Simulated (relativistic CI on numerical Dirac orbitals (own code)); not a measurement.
Cm70+: q coefficients and field-shift factors

Calculated at this level of theory: Dirac-Coulomb-Breit CI, separate exchange-only KLI orbitals for each configuration, derivatives by finite differences, unscaled Slater integrals, QED left out (own radial code, finite nucleus).

CI space (outside the closed core [Ne]): 3s2 3p6 3d8, 3s2 3p5 3d9, 3s2 3p4 3d10, 3s 3p6 3d9, 3p6 3d10, 3s 3p5 3d10, 3s2 3p6 3d7 4s, 3s2 3p6 3d7 4p. Levels of other configurations are missing.

With x = (α/α₀)² − 1 an excitation energy changes as ω = ω₀ + qx; K = 2q/ω₀ is the relative enhancement. Terms are leading LS components, so labels can repeat. The field-shift factor is F = δν/δ⟨r²⟩ for the transition from the lowest level.

Lowest level 3s2 3p6 3d8 3F_4.

```
            Level  ω₀ (cm⁻¹)   q (cm⁻¹)  F (GHz/fm²)
 3s2 3p6 3d8 1D_2     105816      13120        0.854
 3s2 3p6 3d8 1S_0     346600      41410          7.9
 3s2 3p6 3d8 3F_3    1857273  1.953e+06          178
 3s2 3p6 3d8 3P_2    1968369  1.959e+06          179
 3s2 3p6 3d8 1G_4    2015386  1.936e+06          181
 3s2 3p6 3d8 3P_1    2035047  1.978e+06          182
 3s2 3p6 3d8 3F_2    3795619  3.908e+06          356
 3s2 3p6 3d8 3P_0    4076993  3.933e+06          362
3s2 3p5 3d9 3F°_4    6059140  2.298e+06          359
3s2 3p5 3d9 1D°_2    6177458  2.317e+06          358
3s2 3p5 3d9 3D°_3    6361547   2.33e+06          366
3s2 3p5 3d9 1P°_1    6487197  2.346e+06          338
3s2 3p5 3d9 3D°_2    8090278  4.259e+06          539
3s2 3p5 3d9 3P°_0    8185056  4.281e+06          538
3s2 3p5 3d9 3F°_3    8193075  4.257e+06          532
3s2 3p5 3d9 3P°_1    8195475  4.267e+06          538
3s2 3p4 3d10 3P_2   12490565  4.634e+06          656
3s2 3p4 3d10 1S_0   12732262  4.646e+06          691
3s2 3p5 3d9 3P°_2   15734047  1.618e+07        -7990
3s2 3p5 3d9 3F°_3   15801008  1.617e+07        -7970
3s2 3p5 3d9 3F°_2   17406977  1.807e+07        -7780
3s2 3p5 3d9 3D°_1   17797207  1.819e+07        -7880
  3s 3p6 3d9 3D_3   18715868  1.712e+07       -64800
```

At this charge energies of transitions that change n are usually good to better than 1 %, and those within a shell (Δn = 0) to a few per cent.

Task: Which transition from the lowest level has the largest |K|?

Result: 3s2 3p6 3d8 3F_3 at 1857273 cm⁻¹, K = 2.1.
